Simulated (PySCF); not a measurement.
Isomers of CH12N2Si4, mass 164.008 u with the commonest isotopes. Computed with PBE0/pcSseg-1 in PySCF (dipole) on a GFN2-xTB geometry, gas phase. One conformer each, none proved a minimum here; rigid rotors.

Question: Order these by out-of-plane moment Σ m c² = (Ia + Ib − Ic)/2, largest first.
A. `[CH3:1][Si@@:2]1([NH2:3])[SiH2:4][SiH2:5][Si@@H:6]1[NH2:7]` with C1–Si2–N3–H 45° and -177°, Si5–Si6–N7–H 65° and -160°, C1–Si2–Si4–Si5 115°, Si2–Si4–Si5–Si6 5°, Si4–Si5–Si6–N7 102°, C1–Si2–Si6–Si5 -110°
B. `[CH3:1][Si@@:2]1([NH2:3])[SiH2:4][SiH2:5][Si@H:6]1[NH2:7]` with C1–Si2–N3–H -43° and 177°, Si5–Si6–N7–H 42° and 179°
C. `[SiH3:1][SiH2:2][NH:3][Si@H:4]1[CH2:5][NH:6][SiH2:7]1` with Si1–Si2–N3–Si4 -170°, Si2–N3–Si4–C5 177°

Answer: A (97.14 u·Å²), B (90.27 u·Å²), C (52.51 u·Å²).

Question: Order these by rotational constant C, largest first.
A. `[CH3:1][Si@@:2]1([NH2:3])[SiH2:4][SiH2:5][Si@@H:6]1[NH2:7]` with C1–Si2–N3–H 45° and -177°, Si5–Si6–N7–H 65° and -160°, C1–Si2–Si4–Si5 115°, Si2–Si4–Si5–Si6 5°, Si4–Si5–Si6–N7 102°, C1–Si2–Si6–Si5 -110°
B. `[CH3:1][Si@@:2]1([NH2:3])[SiH2:4][SiH2:5][Si@H:6]1[NH2:7]` with C1–Si2–N3–H -43° and 177°, Si5–Si6–N7–H 42° and 179°
C. `[SiH3:1][SiH2:2][NH:3][Si@H:4]1[CH2:5][NH:6][SiH2:7]1` with Si1–Si2–N3–Si4 -170°, Si2–N3–Si4–C5 177°

Answer: A (760.7 MHz), B (725.9 MHz), C (434.0 MHz).

Question: Order these by dipole moment, smallest first.
A. `[SiH3:1][SiH2:2][NH:3][Si@H:4]1[CH2:5][NH:6][SiH2:7]1` with Si1–Si2–N3–Si4 -170°, Si2–N3–Si4–C5 177°
B. `[CH3:1][Si@@:2]1([NH2:3])[SiH2:4][SiH2:5][Si@H:6]1[NH2:7]` with C1–Si2–N3–H -43° and 177°, Si5–Si6–N7–H 42° and 179°
C. `[CH3:1][Si@@:2]1([NH2:3])[SiH2:4][SiH2:5][Si@@H:6]1[NH2:7]` with C1–Si2–N3–H 45° and -177°, Si5–Si6–N7–H 65° and -160°, C1–Si2–Si4–Si5 115°, Si2–Si4–Si5–Si6 5°, Si4–Si5–Si6–N7 102°, C1–Si2–Si6–Si5 -110°

Answer: A (1.08 D), C (2.16 D), B (2.51 D).

```json
{"SMILES": "[SiH3][SiH2]N[Si@H]1CN[SiH2]1", "point group": "C1", "Ia (u·Å²)": "158.99", "Ib (u·Å²)": "1110.46", "Ic (u·Å²)": "1164.44", "κ": "-0.98", "μa (D)": "0.20", "μb (D)": "0.92", "μc (D)": "0.53"}
{"SMILES": "C[Si@@]1(N)[SiH2][SiH2][Si@@H]1N", "point group": "C1", "Ia (u·Å²)": "375.87", "Ib (u·Å²)": "482.72", "Ic (u·Å²)": "664.32", "κ": "-0.02", "μa (D)": "1.23", "μb (D)": "1.62", "μc (D)": "0.72"}
{"SMILES": "C[Si@@]1(N)[SiH2][SiH2][Si@H]1N", "point group": "C1", "Ia (u·Å²)": "386.71", "Ib (u·Å²)": "490.04", "Ic (u·Å²)": "696.21", "κ": "0.05", "μa (D)": "1.44", "μb (D)": "2.05", "μc (D)": "0.03"}
```

Run times: 3 timed runs behind this (PBE0/pcSseg-1 NMR shielding; inputs of 19 atoms) took 70 s to 2.2 min of wall time each, on one thread of Intel Xeon at 2.5 GHz or Intel Xeon at 2.7 GHz. The hosts were shared with other jobs, which can slow a run.
